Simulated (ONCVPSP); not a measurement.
# PBE ONCV dataset for chromium, non-relativistic all-electron reference.

Input for ONCVPSP 4.0.1:

```
# ATOM AND REFERENCE CONFIGURATION
# atsym  z   nc   nv     iexc    psfile
  Cr 24.00    3    4        4      upf
#
#   n    l    f
    1    0    2.00
    2    0    2.00
    2    1    6.00
    3    0    2.00
    3    1    6.00
    3    2    5.00
    4    0    1.00
#
# PSEUDOPOTENTIAL AND OPTIMIZATION
# lmax
    2
#
#   l,   rc,      ep,       ncon, nbas, qcut
    0    1.30    0.00    4    7   12.30
    1    1.20    0.00    3    8   12.30
    2    1.75    0.00    4    8   10.00
#
# LOCAL POTENTIAL
# lloc, lpopt,  rc(5),   dvloc0
    4    4    0.95    1.00
#
# VANDERBILT-KLEINMAN-BYLANDER PROJECTORs
# l, nproj, debl
    0    2    4.00
    1    2    0.30
    2    2    1.00
#
# MODEL CORE CHARGE
# icmod, fcfact, rcfact
    0    0.00    0.00
#
# LOG DERIVATIVE ANALYSIS
# epsh1, epsh2, depsh
   -4.00    5.00    0.02
#
# OUTPUT GRID
# rlmax, drl
    6.00    0.01
#
# TEST CONFIGURATIONS
# ncnf
    4
# nvcnf
#   n    l    f
    4
    3    0    2.00
    3    1    6.00
    3    2    5.00
    4    0    0.00
#
    4
    3    0    2.00
    3    1    6.00
    3    2    4.00
    4    0    0.00
#
    4
    3    0    2.00
    3    1    6.00
    3    2    3.00
    4    0    0.00
#
    4
    3    0    2.00
    3    1    5.00
    3    2    5.00
    4    0    1.00
#
```

Command:

```bash
oncvpspnr.x < Cr.dat > Cr.out
```

Resulting log (shortened: citation, most of the input echo, consistency checks and plot data are left out):

```
ONCVPSP  (Optimized Norm-Conservinng Vanderbilt PSeudopotential)
scalar-relativistic version 4.0.1

#   n    l    f        energy (Ha)
    1    0    2.00    -2.1439640E+02
    2    0    2.00    -2.4173356E+01
    2    1    6.00    -2.0541235E+01
    3    0    2.00    -2.6647706E+00
    3    1    6.00    -1.6574896E+00
    3    2    5.00    -1.1005728E-01
    4    0    1.00    -1.4379775E-01

Reference configufation results
  iterations    35
  all-electron total energy (Ha)   -1.04403008D+03

Begin loop to  construct optimized pseudo wave functions
and semi-local pseudopoentials for all angular momenta

Calculating optimized projector #   1

 for l=   0

    Fraction of norm inside rc  0.873681
    Optimizing pswf for qcut=  12.29 a_B^-1,  ecut=  75.51 Ha
    Residual kinetic energy error=  4.34D-08 Ha

    Energy error per electron        Cutoff
         Ha          eV             Ha
         0.01000     0.27211       33.41
         0.00100     0.02721       44.00
         0.00010     0.00272       52.91
         0.00001     0.00027       60.45

Calculating optimized projector #   2

 for l=   0

    Fraction of norm inside rc  0.027047
    Optimizing pswf for qcut=  12.29 a_B^-1,  ecut=  75.51 Ha
    Residual kinetic energy error=  3.48D-09 Ha

    Energy error per electron        Cutoff
         Ha          eV             Ha
         0.01000     0.27211       20.34
         0.00100     0.02721       33.78
         0.00010     0.00272       44.71
         0.00001     0.00027       53.74

WARNING wellstate: negative energy specified for n= 4 l=  1
WARNING scattering state with energy  0.25000000
WARNING will be used for the first projector

   Wellstate for l =  1  n =  4
     eigenvalue =   0.2500
     asymptotic potential =   0.7500
     half-point radius =  3.7494

Calculating optimized projector #   1

 for l=   1

    Fraction of norm inside rc  0.760467
    Optimizing pswf for qcut=  12.31 a_B^-1,  ecut=  75.76 Ha
    Residual kinetic energy error=  3.22D-08 Ha

    Energy error per electron        Cutoff
         Ha          eV             Ha
         0.01000     0.27211       19.17
         0.00100     0.02721       25.02
         0.00010     0.00272       46.84
         0.00001     0.00027       57.47

Calculating optimized projector #   2

 for l=   1

    Fraction of norm inside rc  0.053795
    Optimizing pswf for qcut=  12.31 a_B^-1,  ecut=  75.76 Ha
    Residual kinetic energy error=  7.88D-09 Ha

    Energy error per electron        Cutoff
         Ha          eV             Ha
         0.01000     0.27211       15.24
         0.00100     0.02721       21.11
         0.00010     0.00272       28.10
         0.00001     0.00027       51.96

   Wellstate for l =  2  n =  4
     eigenvalue =   0.8899
     asymptotic potential =   1.3899
     half-point radius =  3.2612

Calculating optimized projector #   1

 for l=   2

    Fraction of norm inside rc  0.711712
    Optimizing pswf for qcut=   9.99 a_B^-1,  ecut=  49.95 Ha
    Residual kinetic energy error=  3.80D-06 Ha

    Energy error per electron        Cutoff
         Ha          eV             Ha
         0.01000     0.27211       28.41
         0.00100     0.02721       34.60
         0.00010     0.00272       39.77
         0.00001     0.00027       44.59

Calculating optimized projector #   2

 for l=   2

    Fraction of norm inside rc  0.173707
    Optimizing pswf for qcut=   9.99 a_B^-1,  ecut=  49.95 Ha
    Residual kinetic energy error=  4.31D-07 Ha

    Energy error per electron        Cutoff
         Ha          eV             Ha
         0.01000     0.27211       28.80
         0.00100     0.02721       35.69
         0.00010     0.00272       41.03
         0.00001     0.00027       45.28

Construct Vanderbilt / Kleinmman-Bylander projectors

B matrix Hermiticity error, ll=   0
   1   2    3.4975E-09

  Orthonormal projector coefficients  1.4139E+01  8.7584E-01

B matrix Hermiticity error, ll=   1
   1   2    3.8944E-09

  Orthonormal projector coefficients  2.6251E+00  3.9964E-01

B matrix Hermiticity error, ll=   2
   1   2   -4.9044E-09

  Orthonormal projector coefficients -4.7828E+00 -1.4399E+00

Pseudoatom total energy  -85.408411

Diagnostic tests using Vanderbilt-Kleinman-Bylander pseudopotentials
  1 or more projectors used as specified by nproj input data

   l    rcore       rmatch      e in        delta e   norm test  slope test

   0   1.3020605   1.3415939  -2.6647706   0.0000001   1.0000000   1.0000000
   0   1.3020605   1.3415939  -0.1437977   0.0000000   1.0000000   1.0000000

   1   1.2046404   1.2412159  -1.6574896   0.0000013   1.0000007   1.0000015
   1   1.2046404   1.2412159   0.2500000  -0.0000000   0.9999996   0.9999996

   2   1.7560230   1.8093397  -0.1100573  -0.0000002   1.0000007   1.0000002
   2   1.7560230   1.8093397   0.8899427  -0.0000000   1.0000000   1.0000000

 Testing for bound ghosts
   n   l    E NL Schr. Eq   E Basis Diag.   E Cutoff

   1   0       -2.664770       -2.664749    111.61
   2   0       -0.143798        0.089687    111.61

   2   1       -1.657488       -1.657004    208.63

   3   2       -0.110057       -0.105495    111.69

 Testing for highly-localized positive-energy ghosts
       l    <radius>/rc     E Basis Diag.   E Cutoff

Test configuration 0

   n   l     f        eae           eps        diff
   1   0  2.0000 -214.39639632
   2   0  2.0000  -24.17335588
   2   1  6.0000  -20.54123515
   3   0  2.0000   -2.66477058   -2.66477050    8.12D-08
   3   1  6.0000   -1.65748961   -1.65748826    1.35D-06
   3   2  5.0000   -0.11005728   -0.11005743   -1.58D-07
   4   0  1.0000   -0.14379775   -0.14379775    0.00D+00

    Total energies and differences
      AE_ref= -1.04403008D+03  AE_tst= -1.04403008D+03  dif=  0.00D+00
      PS_ref= -8.54084114D+01  PS_tst= -8.54084114D+01  dif= -5.12D-13
      PSP excitation error=  5.12D-13

Test configuration 1

   n   l     f        eae           eps        diff
   1   0  2.0000 -214.65422355
   2   0  2.0000  -24.42176056
   2   1  6.0000  -20.79048061
   3   0  2.0000   -2.92106962   -2.92094431    1.25D-04
   3   1  6.0000   -1.91505731   -1.91477644    2.81D-04
   3   2  5.0000   -0.36500428   -0.36524026   -2.36D-04

    Total energies and differences
      AE_ref= -1.04403008D+03  AE_tst= -1.04378095D+03  dif=  2.49D-01
      PS_ref= -8.54084114D+01  PS_tst= -8.51594202D+01  dif=  2.49D-01
      PSP excitation error=  1.38D-04

Test configuration 2

   n   l     f        eae           eps        diff
   1   0  2.0000 -215.18243194
   2   0  2.0000  -24.96574695
   2   1  6.0000  -21.33286502
   3   0  2.0000   -3.44390464   -3.44344498    4.60D-04
   3   1  6.0000   -2.43165644   -2.43133606    3.20D-04
   3   2  4.0000   -0.84524280   -0.84428364    9.59D-04

    Total energies and differences
      AE_ref= -1.04403008D+03  AE_tst= -1.04318732D+03  dif=  8.43D-01
      PS_ref= -8.54084114D+01  PS_tst= -8.45658326D+01  dif=  8.43D-01
      PSP excitation error=  1.81D-04

Test configuration 3

psatom: WARNING lschvkbb convergence error n,l,iter=   3   2   3
ea(ii),et,emin,emax -1.100574E-01 -1.210632E-01 -1.210632E-01 -1.210632E-01
run_config: WARNING for fully non-local PS atom, stg. 1
 WARNING no output for configuration 4

Test configuration 4

   n   l     f        eae           eps        diff
   1   0  2.0000 -215.01783996
   2   0  2.0000  -24.71113396
   2   1  6.0000  -21.08831607
   3   0  2.0000   -3.14992474   -3.15682092   -6.90D-03
   3   1  5.0000   -2.13653162   -2.14188938   -5.36D-03
   3   2  5.0000   -0.54753482   -0.54808337   -5.49D-04
   4   0  1.0000   -0.42012821   -0.42009030    3.79D-05

    Total energies and differences
      AE_ref= -1.04403008D+03  AE_tst= -1.04214779D+03  dif=  1.88D+00
      PS_ref= -8.54084114D+01  PS_tst= -8.35236746D+01  dif=  1.88D+00
      PSP excitation error= -2.45D-03
```

oncvpspnr.x prints “scalar-relativistic version” in its banner although the run is non-relativistic.

The run took about 2.6 s on one core of a shared server CPU.
